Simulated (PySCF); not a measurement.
PySCF input for Ti(O)2 anion (O2Ti), SMILES [Ti](=[O])=[O] (connectivity only; charge and spin as stated), charge -1, multiplicity 2, M06-2X/def2-TZVPD. Geometry optimised at r2SCAN-D4/def2-TZVPD. The spin state was assumed, not searched. The isomer is the one that the SMILES or the coordinates give; other isomers of the formula were not compared.

```python
import numpy as np
from pyscf import gto, scf, dft, lo
from pyscf.data import radii
from pyscf.prop.polarizability import uks as pol

mol = gto.M(
    atom='''
    Ti    0.00000000    0.00000000    0.39598452
    O     0.00000000    1.38316924   -0.54447872
    O     0.00000000   -1.38316924   -0.54447872
    ''',
    basis='def2-TZVPD',
    charge=-1,
    spin=1,
    max_memory=1600,
    verbose=4,
)
mf = dft.UKS(mol, xc='m06-2x').density_fit(auxbasis='def2-universal-jkfit')
mf.grids.level = 4
mf.conv_tol = 1e-10
mf.max_cycle = 100
mf.kernel()
fine, coarse = mf.grids, dft.Grids(mol).set(level=1).build(with_non0tab=True)
for _ in range(3):  # follow internal instabilities
    mf.grids = coarse
    mo, _, stable, _ = mf.stability(return_status=True, nroots=4)
    mf.grids = fine
    if stable:
        break
    mf.kernel(mf.make_rdm1(mo, mf.mo_occ))
mf.analyze()

# [left out here: the lines that compute and print the populations, bond orders and multipoles]
```

Program output:

```
PySCF version 2.14.0

[INPUT] verbose = 4
[INPUT] num. atoms = 3
[INPUT] num. electrons = 39
[INPUT] charge = -1
[INPUT] spin (= nelec alpha-beta = 2S) = 1
[INPUT] symmetry False subgroup None
[INPUT] Mole.unit = angstrom
[INPUT] Symbol           X                Y                Z      unit          X                Y                Z       unit  Magmom
[INPUT]  1 Ti     0.000000000000   0.000000000000   0.395984520000 AA    0.000000000000   0.000000000000   0.748302292367 Bohr   0.0
[INPUT]  2 O      0.000000000000   1.383169240000  -0.544478720000 AA    0.000000000000   2.613811047523  -1.028915661454 Bohr   0.0
[INPUT]  3 O      0.000000000000  -1.383169240000  -0.544478720000 AA    0.000000000000  -2.613811047523  -1.028915661454 Bohr   0.0

nuclear repulsion = 123.607678605362
number of shells = 44
number of NR pGTOs = 205
number of NR cGTOs = 128
basis = def2-TZVPD
ecp = {}


******** <class 'pyscf.df.df_jk.DFUKS'> ********
method = DFUKS
initial guess = minao
damping factor = 0
level_shift factor = 0
DIIS = <class 'pyscf.scf.diis.CDIIS'>
diis_start_cycle = 1
diis_space = 8
diis_damp = 0
SCF conv_tol = 1e-10
SCF conv_tol_grad = None
SCF max_cycles = 100
direct_scf = False
number electrons alpha = 20  beta = 19
XC library pyscf.dft.libxc version 7.1.2
    S. Lehtola, C. Steigemann, M. J. T. Oliveira, and M. A. L. Marques,  SoftwareX 7, 1–5 (2018)
XC functionals = m06-2x
    Y. Zhao and D. G. Truhlar,  Theor. Chem. Acc. 120, 215 (2008)
    Y. Zhao and D. G. Truhlar,  Theor. Chem. Acc. 120, 215 (2008)
radial grids:
    Treutler-Ahlrichs [JCP 102, 346 (1995); DOI:10.1063/1.469408] (M4) radial grids

becke partition: Becke, JCP 88, 2547 (1988); DOI:10.1063/1.454033
pruning grids: <function nwchem_prune>
grids dens level: 4
symmetrized grids: False
atomic radii adjust function: <function treutler_atomic_radii_adjust>
small_rho_cutoff = 0
Set gradient conv threshold to 1e-05
tot grids = 87248
******** <class 'pyscf.df.df.DF'> ********
auxbasis = def2-universal-jkfit
init E= -999.50731659121
  alpha nocc = 20  HOMO = -0.153458519498457  LUMO = -0.0728920365054162
  beta  nocc = 19  HOMO = -0.465572847969259  LUMO = -0.15345851949845

WARN: HOMO -0.153458519498457 >= LUMO -0.15345851949845

cycle= 1 E= -999.291232175289  delta_E= 0.216  |g|= 1.24  |ddm|= 1.41
  alpha nocc = 20  HOMO = 0.0568490716916727  LUMO = 0.113538514773937
  beta  nocc = 19  HOMO = -0.0550042508990025  LUMO = 0.0242855760282907

WARN: HOMO 0.0568490716916727 >= LUMO 0.0242855760282907

cycle= 2 E= -984.197799140115  delta_E= 15.1  |g|= 6.26  |ddm|= 3.66
  alpha nocc = 20  HOMO = 0.0273816269960358  LUMO = 0.134343665397493
  beta  nocc = 19  HOMO = 0.0272141367337874  LUMO = 0.064791655906381
  HOMO = 0.027381626996  LUMO = 0.0647916559064  gap/eV = 1.01798
cycle= 3 E= -999.727679758922  delta_E= -15.5  |g|= 0.801  |ddm|= 3.27
  alpha nocc = 20  HOMO = -0.0502727643902077  LUMO = 0.0731139339116315
  beta  nocc = 19  HOMO = -0.136171963098459  LUMO = 0.0347283591763765
  HOMO = -0.0502727643902  LUMO = 0.0347283591764  gap/eV = 2.31300
cycle= 4 E= -999.941415027253  delta_E= -0.214  |g|= 0.202  |ddm|= 0.832
  alpha nocc = 20  HOMO = -0.035160955517938  LUMO = 0.0602433535571834
  beta  nocc = 19  HOMO = -0.110956682163176  LUMO = 0.0139536102457782
  HOMO = -0.0351609555179  LUMO = 0.0139536102458  gap/eV = 1.33648
cycle= 5 E= -999.954193567702  delta_E= -0.0128  |g|= 0.0958  |ddm|= 0.242
  alpha nocc = 20  HOMO = -0.0304561655365703  LUMO = 0.0126374173491306
  beta  nocc = 19  HOMO = -0.12539705787851  LUMO = -0.0249448449894911
  HOMO = -0.0304561655366  LUMO = -0.0249448449895  gap/eV = 0.14997
cycle= 6 E= -999.95817543775  delta_E= -0.00398  |g|= 0.0154  |ddm|= 0.187
  alpha nocc = 20  HOMO = -0.0319815466317124  LUMO = -0.00654100782312774
  beta  nocc = 19  HOMO = -0.129479414590083  LUMO = -0.0440189146095224

WARN: HOMO -0.0319815466317124 >= LUMO -0.0440189146095224

cycle= 7 E= -999.958421136624  delta_E= -0.000246  |g|= 0.00631  |ddm|= 0.0717
  alpha nocc = 20  HOMO = -0.0323486679132898  LUMO = -0.0219634732873029
  beta  nocc = 19  HOMO = -0.132170712667483  LUMO = -0.049150860403755

WARN: HOMO -0.0323486679132898 >= LUMO -0.049150860403755

cycle= 8 E= -999.958547422007  delta_E= -0.000126  |g|= 0.00304  |ddm|= 0.0514
  alpha nocc = 20  HOMO = -0.0322937973359601  LUMO = -0.0303924726030307
  beta  nocc = 19  HOMO = -0.133554466012725  LUMO = -0.0595097295895236

WARN: HOMO -0.0322937973359601 >= LUMO -0.0595097295895236

cycle= 9 E= -999.958587112076  delta_E= -3.97e-05  |g|= 0.0026  |ddm|= 0.0533
  alpha nocc = 20  HOMO = -0.0322541085164545  LUMO = -0.0246793703290387
  beta  nocc = 19  HOMO = -0.133699189474283  LUMO = -0.0508039358503809

WARN: HOMO -0.0322541085164545 >= LUMO -0.0508039358503809

cycle= 10 E= -999.958600587314  delta_E= -1.35e-05  |g|= 0.00123  |ddm|= 0.0405
  alpha nocc = 20  HOMO = -0.032254714719798  LUMO = -0.0255331922836647
[...]
spin_pop of  2 O 1s        0.00000
spin_pop of  2 O 2s        0.01017
spin_pop of  2 O 3s        0.01528
spin_pop of  2 O 4s        0.00219
spin_pop of  2 O 5s       -0.00001
spin_pop of  2 O 6s        0.00013
spin_pop of  2 O 2px      -0.00662
spin_pop of  2 O 2py      -0.00635
spin_pop of  2 O 2pz      -0.00486
spin_pop of  2 O 3px      -0.00053
spin_pop of  2 O 3py       0.00290
spin_pop of  2 O 3pz       0.00635
spin_pop of  2 O 4px      -0.00026
spin_pop of  2 O 4py       0.00002
spin_pop of  2 O 4pz       0.00550
spin_pop of  2 O 5px      -0.00004
spin_pop of  2 O 5py       0.00004
spin_pop of  2 O 5pz       0.00300
spin_pop of  2 O 3dxy      0.00003
spin_pop of  2 O 3dyz      0.00006
spin_pop of  2 O 3dz^2     0.00014
spin_pop of  2 O 3dxz      0.00003
spin_pop of  2 O 3dx2-y2    0.00008
spin_pop of  2 O 4dxy      0.00003
spin_pop of  2 O 4dyz      0.00073
spin_pop of  2 O 4dz^2     0.00068
spin_pop of  2 O 4dxz      0.00003
spin_pop of  2 O 4dx2-y2    0.00002
spin_pop of  2 O 5dxy      0.00004
spin_pop of  2 O 5dyz      0.00127
spin_pop of  2 O 5dz^2     0.00118
spin_pop of  2 O 5dxz      0.00000
spin_pop of  2 O 5dx2-y2    0.00002
spin_pop of  2 O 4f-3      0.00000
spin_pop of  2 O 4f-2     -0.00000
spin_pop of  2 O 4f-1      0.00000
spin_pop of  2 O 4f+0     -0.00000
spin_pop of  2 O 4f+1     -0.00000
spin_pop of  2 O 4f+2      0.00000
spin_pop of  2 O 4f+3     -0.00000
 ** Mulliken Spin Density (per atom)  **
spin density of  0 Ti =      0.93745
spin density of  1 O =      0.03128
spin density of  2 O =      0.03128
 ** Mulliken pop alpha/beta on meta-lowdin orthogonal AOs **
 ** Mulliken pop       alpha | beta **
pop of  0 Ti 1s        1.00000 | 1.00000
pop of  0 Ti 2s        0.99995 | 0.99995
pop of  0 Ti 3s        0.99978 | 0.99970
pop of  0 Ti 4s        0.72331 | 0.08094
pop of  0 Ti 5s        0.00477 | 0.00084
pop of  0 Ti 6s        0.00046 | 0.00008
pop of  0 Ti 2px       1.00000 | 1.00000
pop of  0 Ti 2py       1.00000 | 1.00000
pop of  0 Ti 2pz       1.00000 | 1.00000
pop of  0 Ti 3px       0.99977 | 0.99973
pop of  0 Ti 3py       0.99869 | 0.99876
pop of  0 Ti 3pz       0.99919 | 0.99925
pop of  0 Ti 4px       0.01030 | 0.01258
pop of  0 Ti 4py       0.00555 | 0.00523
pop of  0 Ti 4pz       0.06961 | 0.00295
pop of  0 Ti 5px       0.00009 | 0.00006
pop of  0 Ti 5py       0.00070 | 0.00067
pop of  0 Ti 5pz       0.00419 | 0.00084
pop of  0 Ti 6px       0.00003 | 0.00000
pop of  0 Ti 6py       0.00012 | 0.00014
pop of  0 Ti 6pz       0.01456 | 0.00011
pop of  0 Ti 3dxy      0.24150 | 0.23452
pop of  0 Ti 3dyz      0.34305 | 0.33305
pop of  0 Ti 3dz^2     0.17715 | 0.16787
pop of  0 Ti 3dxz      0.11784 | 0.10731
pop of  0 Ti 3dx2-y2    0.34648 | 0.18459
pop of  0 Ti 4dxy      0.00131 | 0.00171
pop of  0 Ti 4dyz      0.00406 | 0.00419
pop of  0 Ti 4dz^2     0.00735 | 0.00110
pop of  0 Ti 4dxz      0.00004 | 0.00004
pop of  0 Ti 4dx2-y2    0.00346 | 0.00378
pop of  0 Ti 5dxy      0.00000 | 0.00004
pop of  0 Ti 5dyz      0.00082 | 0.00108
pop of  0 Ti 5dz^2     0.00289 | 0.00042
pop of  0 Ti 5dxz      0.00008 | 0.00036
pop of  0 Ti 5dx2-y2    0.00156 | 0.00097
pop of  0 Ti 6dxy      0.00001 | 0.00001
pop of  0 Ti 6dyz      0.00020 | 0.00034
pop of  0 Ti 6dz^2     0.00058 | 0.00014
pop of  0 Ti 6dxz      0.00000 | 0.00006
pop of  0 Ti 6dx2-y2    0.00073 | 0.00022
pop of  0 Ti 4f-3      0.00028 | 0.00029
pop of  0 Ti 4f-2      0.00068 | 0.00069
pop of  0 Ti 4f-1      0.00136 | 0.00140
pop of  0 Ti 4f+0      0.00036 | 0.00023
pop of  0 Ti 4f+1      0.00000 | 0.00000
pop of  0 Ti 4f+2      0.00128 | 0.00046
pop of  0 Ti 4f+3      0.00055 | 0.00054
pop of  1 O 1s        0.99999 | 0.99999
pop of  1 O 2s        0.93968 | 0.92950
pop of  1 O 3s        0.01884 | 0.00356
pop of  1 O 4s        0.00257 | 0.00038
pop of  1 O 5s        0.00008 | 0.00009
pop of  1 O 6s        0.00019 | 0.00006
pop of  1 O 2px       0.80426 | 0.81088
pop of  1 O 2py       0.78414 | 0.79049
pop of  1 O 2pz       0.86417 | 0.86903
pop of  1 O 3px       0.00672 | 0.00724
pop of  1 O 3py       0.00585 | 0.00295
pop of  1 O 3pz       0.01186 | 0.00551
pop of  1 O 4px       0.00029 | 0.00055
pop of  1 O 4py       0.00028 | 0.00026
pop of  1 O 4pz       0.00573 | 0.00023
pop of  1 O 5px       0.00008 | 0.00012
pop of  1 O 5py       0.00015 | 0.00011
pop of  1 O 5pz       0.00323 | 0.00023
pop of  1 O 3dxy      0.00085 | 0.00083
pop of  1 O 3dyz      0.00079 | 0.00072
pop of  1 O 3dz^2     0.00091 | 0.00077
pop of  1 O 3dxz      0.00057 | 0.00054
pop of  1 O 3dx2-y2    0.00056 | 0.00049
pop of  1 O 4dxy      0.00030 | 0.00027
pop of  1 O 4dyz      0.00086 | 0.00014
pop of  1 O 4dz^2     0.00086 | 0.00019
pop of  1 O 4dxz      0.00030 | 0.00027
pop of  1 O 4dx2-y2    0.00007 | 0.00005
pop of  1 O 5dxy      0.00027 | 0.00024
pop of  1 O 5dyz      0.00157 | 0.00030
pop of  1 O 5dz^2     0.00126 | 0.00007
pop of  1 O 5dxz      0.00023 | 0.00022
pop of  1 O 5dx2-y2    0.00006 | 0.00003
pop of  1 O 4f-3      0.00001 | 0.00001
pop of  1 O 4f-2      0.00001 | 0.00002
pop of  1 O 4f-1      0.00002 | 0.00002
pop of  1 O 4f+0      0.00001 | 0.00001
pop of  1 O 4f+1      0.00000 | 0.00000
pop of  1 O 4f+2      0.00002 | 0.00002
pop of  1 O 4f+3      0.00001 | 0.00001
pop of  2 O 1s        0.99999 | 0.99999
pop of  2 O 2s        0.93968 | 0.92950
pop of  2 O 3s        0.01884 | 0.00356
pop of  2 O 4s        0.00257 | 0.00038
pop of  2 O 5s        0.00008 | 0.00009
pop of  2 O 6s        0.00019 | 0.00006
pop of  2 O 2px       0.80426 | 0.81088
pop of  2 O 2py       0.78414 | 0.79049
pop of  2 O 2pz       0.86417 | 0.86903
pop of  2 O 3px       0.00672 | 0.00724
pop of  2 O 3py       0.00585 | 0.00295
pop of  2 O 3pz       0.01186 | 0.00551
pop of  2 O 4px       0.00029 | 0.00055
pop of  2 O 4py       0.00028 | 0.00026
pop of  2 O 4pz       0.00573 | 0.00023
pop of  2 O 5px       0.00008 | 0.00012
pop of  2 O 5py       0.00015 | 0.00011
pop of  2 O 5pz       0.00323 | 0.00023
pop of  2 O 3dxy      0.00085 | 0.00083
pop of  2 O 3dyz      0.00079 | 0.00072
pop of  2 O 3dz^2     0.00091 | 0.00077
pop of  2 O 3dxz      0.00057 | 0.00054
pop of  2 O 3dx2-y2    0.00056 | 0.00049
pop of  2 O 4dxy      0.00030 | 0.00027
pop of  2 O 4dyz      0.00086 | 0.00014
pop of  2 O 4dz^2     0.00086 | 0.00019
pop of  2 O 4dxz      0.00030 | 0.00027
pop of  2 O 4dx2-y2    0.00007 | 0.00005
pop of  2 O 5dxy      0.00027 | 0.00024
pop of  2 O 5dyz      0.00157 | 0.00030
pop of  2 O 5dz^2     0.00126 | 0.00007
pop of  2 O 5dxz      0.00023 | 0.00022
pop of  2 O 5dx2-y2    0.00006 | 0.00003
pop of  2 O 4f-3      0.00001 | 0.00001
pop of  2 O 4f-2      0.00001 | 0.00002
pop of  2 O 4f-1      0.00002 | 0.00002
pop of  2 O 4f+0      0.00001 | 0.00001
pop of  2 O 4f+1      0.00000 | 0.00000
pop of  2 O 4f+2      0.00002 | 0.00002
pop of  2 O 4f+3      0.00001 | 0.00001
In total            20.00000 | 19.00000
 [note: PySCF takes these on meta-Lowdin orbitals]
 ** Mulliken atomic charges   ( Nelec_alpha | Nelec_beta ) **
charge of  0Ti =      0.76814  (    11.08466     10.14721 )
charge of  1O =     -0.88407  (     4.45767      4.42640 )
charge of  2O =     -0.88407  (     4.45767      4.42640 )

WARN: System has nonzero charge -1; the dipole moment is origin-dependent.
Location of origin: [0. 0. 0.]

Dipole moment(X, Y, Z, Debye):  0.00000,  0.00000,  2.02917
Mulliken charges [ 0.6111 -0.8055 -0.8055] spin [ 1.3276 -0.1638 -0.1638]
lowdin charges [ 0.4866 -0.7433 -0.7433] spin [0.8289 0.0856 0.0856]
meta_lowdin charges [ 0.7681 -0.8841 -0.8841] spin [0.9374 0.0313 0.0313]
bond order Ti1-O2: Mayer 1.287, Wiberg (Lowdin) 2.850
bond order Ti1-O3: Mayer 1.287, Wiberg (Lowdin) 2.850
bond order O2-O3: Mayer 0.153, Wiberg (Lowdin) 0.319
dipole / D [0.     0.     2.0292] traceless quadrupole (Buckingham) / D A [[ 11.2109   0.      -0.    ]
 [  0.     -11.1903  -0.    ]
 [ -0.      -0.      -0.0206]]
ESP charges [ 0.0849 -0.5424 -0.5424]
Isotropic polarizability 108.118892158
Polarizability anisotropy 21.5117621822
```

The calculation finished and met its thresholds.
